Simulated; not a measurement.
Basis sets compared for MoO2(CH2SiH3)2 (C2H10MoO2Si2). Charge 0, multiplicity 1. Geometry PBE-D4/def2-SVP. The program on 4 threads of Arm Neoverse V2 on a shared host; times are rough, and most runs start from earlier orbitals.

```xyz
17

Mo   -0.109    0.384    0.291
O     0.376    0.394    1.918
O    -0.960    1.805   -0.082
C    -1.378   -1.256   -0.018
Si   -3.012   -1.297    0.951
H    -1.606   -1.264   -1.110
H    -0.782   -2.163    0.236
H    -2.729   -1.275    2.426
H    -3.852   -0.109    0.577
H    -3.776   -2.554    0.623
C     1.605    0.292   -0.914
Si    2.957    1.590   -0.605
H     2.038   -0.722   -0.747
H     1.255    0.369   -1.969
H     2.380    2.972   -0.724
H     3.533    1.397    0.768
H     4.062    1.439   -1.621
```

In the def2 sets Mo takes a core potential; there is no spin–orbit coupling.

Binding counts from free atoms (Mo septet, O triplet, C triplet, Si triplet, H doublet) in the same basis, without a counterpoise term.

| level | functions | energy (Eh) | HOMO (eV) | LUMO (eV) | binding per atom (eV) | wall time |
| --- | --- | --- | --- | --- | --- | --- |
| PBE-D4/def2-SVP | 173 | -879.0753 | -7.17 | -3.56 | 3.85 | 2.6 s |
| PBE0-D4/def2-SVP | 173 | -879.0682 | -8.52 | -2.86 | 3.69 | 4 s |

Task: Estimate the rows for PBE-D4/def2-TZVP (with forces), PBE0-D4/def2-TZVP.

Result: 
```json
{"level": "PBE-D4/def2-TZVP (with forces)", "functions": "298", "energy (Eh)": "-879.5697", "HOMO (eV)": "-7.19", "LUMO (eV)": "-3.61", "binding per atom (eV)": "3.83", "wall time": "6 s"}
{"level": "PBE0-D4/def2-TZVP", "functions": "298", "energy (Eh)": "-879.5607", "HOMO (eV)": "-8.49", "LUMO (eV)": "-2.85", "binding per atom (eV)": "3.68", "wall time": "9 s"}
```
